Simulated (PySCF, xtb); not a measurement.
Al(H)2(OH)(HOMe) (CH₇AlO₂), SMILES CO.[AlH2][OH] (of its parts, which are bonded in the computed structure), neutral, multiplicity 1.

Harmonic wavenumbers (cm⁻¹) from GFN2-xTB run with xtb at its own minimum, in rising order: 42, 57, 121, 214, 319, 380, 435, 448, 473, 507, 710, 790, 891, 1010, 1051, 1132, 1243, 1402, 1466, 1469, 1681, 1774, 2983, 2987, 3058, 3480, 3785.

What does B3LYP-D3(BJ)/def2-SVP run with PySCF give at its own minimum? (An estimate is asked for; the answer gives what the named calculation found.)

57, 107, 168, 237, 269, 329, 401, 483, 553, 656, 736, 777, 830, 1035, 1107, 1172, 1347, 1447, 1478, 1483, 1870, 1889, 3046, 3141, 3188, 3825, 3920. Paired by order, the mean absolute difference is 76 cm⁻¹ and the zero-point energies are 48.5 and 50.8 kcal/mol.
